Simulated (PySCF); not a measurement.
## Structure elucidation problem

Molecular formula: C₂H₁₀O₃Si₂. Simulated spectra:

¹H NMR (400 MHz, computed): δ 5.36 (s, 2H), 4.93 (s, 2H), 4.89 (s, 3H), 3.86 (s, 3H).

¹³C{¹H} NMR (computed): δ 84.2 (CH2), 50.4 (CH3).

A single conformation, fast rotation and ring inversion assumed for equivalent nuclei, relativity neglected, isolated molecule. Shielding tensors at PBE0/pcSseg-1 (GIAO); geometry: GFN2-xTB; PySCF 2.14.

δ = σ(ref) − σ, references computed at the same level: TMS for ¹H (31.72 ppm) and ¹³C (186.93 ppm).

Problem. Choose the structure that fits.
A. CO[SiH](OC)O[SiH3]
B. COCO[SiH2]O[SiH3]
C. CO[SiH2]OCO[SiH3]
D. CO[SiH2]O[SiH2]OC

Solution. C. 

1. Rings plus π bonds: 0.
2. 2 carbon signals for 2 carbons: no two carbons are equivalent.
3. Carbon types of the structure: 1 × CH2, 1 × CH3, leaving 5 H on heteroatoms.
4. δC 84.2: sp3 carbon bearing two oxygens; 2 electronegative neighbours deshield it.
5. δC 50.4: methyl carbon bonded to O; pulled downfield by the heteroatom.
6. δH 5.36: hydrogen on an sp3 carbon bearing two oxygens; its carbon carries O, an electronegative neighbour.
7. δH 4.93: hydrogen on a silicon bonded to 2 O.
8. δH 3.86: hydrogen on a methyl carbon bonded to O; its carbon carries O, an electronegative neighbour.

The others: CO[SiH2]O[SiH2]OC would give 1 carbon signal, not 2; COCO[SiH2]O[SiH3] has carbons computed at 93.7, 57.2; CO[SiH](OC)O[SiH3] would give 1 carbon signal, not 2.

Shifts are as computed. Against solution values, carbons near 30 ppm lie about +3 ppm off and those near 130 ppm about +5 ppm (rms about the fit 2.1 ppm; single classes can miss by 10 ppm). Of 1328 compounds with measured shifts, 309 miss one by over three times the rms of a fit or turn the order of signals round; such compounds aren't used in these exercises. Signals without a measured value on file couldn't be tested in this way; 1H shifts scatter by 0.2 ppm about their fit, and single ones miss by 0.5 ppm. No couplings were computed; multiplicities are counted from neighbouring protons, with m where these are inequivalent, close in shift, in a saturated or five-membered ring or joined by F or P, and br s for small geminal =CH2 splittings.

Timing: 4 timed runs behind this (PBE0/pcSseg-1 NMR shielding; inputs of 17 atoms) took 25 to 63 s of wall time each, on one thread of various AMD EPYC, Arm Neoverse and Intel Xeon processors. The hosts were shared with other jobs, which can slow a run.
